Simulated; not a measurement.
Results of a calculation; reference values are marked as such.
Valence configurations of neutral bohrium (all share [Rn]). Level of theory: Dirac Kohn-Sham, PBE, spin-unpolarised, spherical densities, point nucleus; open shells fill j = l - 1/2 first (a radial shooting solver on a logarithmic mesh with Libxc functionals). Energies are relative to 5f14 6d5 7s2; eigenvalues in eV.

5f14 6d5 7s2: E (eV) 0.000; e(5f5/2) -36.926; e(5f7/2) -32.851; e(6d3/2) -4.982; e(6d5/2) -3.403
5f14 6d4.5 7s2 7p0.5: E (eV) 0.687; e(5f5/2) -38.125; e(5f7/2) -34.048; e(6d3/2) -5.846; e(6d5/2) -4.199; e(7p1/2) -2.630
5f14 6d6 7s1: E (eV) 3.807; e(5f5/2) -35.944; e(5f7/2) -31.870; e(6d3/2) -4.421; e(6d5/2) -2.915
5f14 6d5 7s1 7p1: E (eV) 4.993; e(5f5/2) -38.156; e(5f7/2) -34.080; e(6d3/2) -6.015; e(6d5/2) -4.379; e(7p1/2) -2.830
5f14 6d4 7s1 7p2: E (eV) 6.929; e(5f5/2) -40.536; e(5f7/2) -36.457; e(6d3/2) -7.672; e(7p1/2) -3.571
5f13 6d6 7s2: E (eV) 31.833; e(5f5/2) -42.683; e(5f7/2) -38.479; e(6d3/2) -6.070; e(6d5/2) -4.252
5f13 6d5 7s2 7p1: E (eV) 34.242; e(5f5/2) -45.278; e(5f7/2) -41.072; e(6d3/2) -7.958; e(6d5/2) -6.003; e(7p1/2) -3.145
5f13 6d6 7s1 7p1: E (eV) 37.065; e(5f5/2) -43.925; e(5f7/2) -39.720; e(6d3/2) -7.140; e(6d5/2) -5.270; e(7p1/2) -2.910
5f13 6d5 7s1 7p2: E (eV) 39.859; e(5f5/2) -46.446; e(5f7/2) -42.239; e(6d3/2) -8.928; e(6d5/2) -6.925; e(7p1/2) -3.690
5f12 6d6 7s2 7p1: E (eV) 71.724; e(5f5/2) -51.219; e(5f7/2) -46.884; e(6d3/2) -9.170; e(6d5/2) -6.982; e(7p1/2) -3.231

NIST lists [Rn] 5f14 6d5 7s2 as the ground configuration; this level of theory agrees among the configurations tried. The energies are those of spherical spin-averaged densities, not of single terms.

Cost: 10 timed runs behind this needed 0.32 to 0.35 s of wall time each (median 0.34 s), on one thread (processor not recorded).
